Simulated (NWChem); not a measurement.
System: AlH$_{5}$O; SMILES of its parts O.[AlH3]

The following NWChem deck was run.

```
start job
memory heap 200 mb stack 900 mb global 1100 mb
geometry units angstroms noautoz
  Al     0.037447    -0.783296     0.024695
  H      1.216805    -1.229796    -0.950705
  H      0.274733    -0.898469     1.608225
  H     -1.473065    -0.891052    -0.508059
  O      0.117854     1.273353    -0.034863
  H      0.265813     1.628222     0.858326
  H     -0.731333     1.632100    -0.344352
end
basis spherical
  Al library def2-svp
  H library def2-svp
  O library def2-svp
end
dft
  xc xwpbe 1.00 cpbe96 1.0 hfexch 1.00
  cam 0.3 cam_alpha 0.0 cam_beta 1.0
  iterations 150
  vectors input atomic output neutral.movecs
end
task dft energy
charge 1
dft
  odft
  mult 2
  vectors input atomic output cation.movecs
end
task dft energy
```

Geometry: optimised at B3LYP/6-31G* (spherical d).

Ions are spin-unrestricted doublets at the neutral geometry; other ion states weren't tried. Functional: LC-ωPBE (HJS hole) with def2-SVP; the question gives the range parameter ω in 1/bohr.

Task: Give the results of this calculation. (LC-wPBE (HJS exchange hole, range parameter 0.3 per bohr)/def2-SVP, vertical spin-unrestricted ions.) Quantities: vertical ionisation energy, ΔSCF (eV); −ε(HOMO) (eV).

Result: 
```json
{
 "vertical ionisation energy, ΔSCF (eV)": "10.20",
 "−ε(HOMO) (eV)": "9.79"
}
```
